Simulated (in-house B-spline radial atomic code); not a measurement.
# Response and correlation of Bh²⁹⁺

Closed shell [Xe] 4f14 5d10. Computed with an all-electron radial atomic-structure program (B-spline basis): Dirac-Hartree-Fock, relativistic RPA (time-dependent Dirac-Hartree-Fock) for the response and second-order many-body perturbation theory for correlation, no-pair Dirac-Coulomb Hamiltonian, finite nucleus.

Command:
```bash
python run_mb.py task.json out
```
Settings (nuclear radius in fm, box in bohr, cutoff in hartree):
```
basis_form          2
Z                   107
core_configuration  [Xe] 4f14 5d10
rms_radius          5.97332
mass_number         270
speed_of_light      137.036
box_radius          2.962
lmax                7
intervals           56
virtual_cutoff      286225.0
```

Cost of the run: 36 s on 1 thread of Arm Neoverse N1, with other jobs on the host.

```
multipole (bohr³, bohr⁵, bohr⁷)  uncoupled  coupled RPA
                         dipole    0.20906      0.16991
                     quadrupole   0.057759     0.058998
                       octupole   0.030574            ?
```

What is the coupled octupole polarisability?

0.03279 atomic units, +7 % against the uncoupled value.

Which subshells carry the dipole polarisability?

5d5/2 57.7 %, 5d3/2 35.1 %, 5p3/2 3.7 %.

What does the dipole shielding factor come to?

The dipole shielding factor is 0.731, against the exact N/Z = 78/107 = 0.729 of the non-relativistic theorem.

Dipole polarisability at imaginary frequency:

| u (Eh) | α(iu) (bohr³) |
| --- | --- |
| 0 | 0.1699 |
| 3.29 | 0.1511 |
| 8.22 | 0.09866 |
| 16.4 | 0.04938 |
| 24.6 | 0.02996 |
| 32.9 | 0.02059 |
| 49.3 | 0.01197 |
| 65.7 | 0.007969 |
| 82.2 | 0.005707 |
| 115 | 0.003368 |
| 164 | 0.001869 |
| 246 | 0.0009241 |
| 329 | 0.0005486 |
| 493 | 0.0002605 |
| 822 | 9.878e-05 |
| 1640 | 2.575e-05 |

What dispersion coefficients follow for two such ions (the dispersion part alone)?

C6 = (3/π)∫α(iu)²du = 0.2217 hartree·bohr⁶ and C8 = 0.4403 hartree·bohr⁸.

Lowest J = 1 odd-parity excitations:

```
energy (eV)  oscillator strength  leading channel  weight
     176.26             0.000144     5d5/2 → f5/2   0.914
     194.73                0.633     5d5/2 → f7/2   0.577
     233.86                 7.87     5d3/2 → f5/2   0.688
     270.18                 1.69     5d3/2 → p1/2   0.988
     305.92                 1.34     5d5/2 → p3/2   0.989
     333.47                  0.1     5d3/2 → p3/2   0.992
     385.97                 1.14     5p3/2 → s1/2   0.992
     466.74             2.12e-07     5d5/2 → f5/2   0.924
```

Second-order correlation energy by the highest angular momentum of the excited pair (hartree): s -0.05308, p -0.3428, d -0.7817, f -1.722, g -1.665, h -0.602, i -0.2791, k -0.1409.

What is the second-order correlation energy at the partial-wave limit?

The listed waves sum to -5.5867 hartree; extrapolating the increments as (l + 1/2)⁻⁴ gives -5.8748 hartree, -2.05 eV per electron.
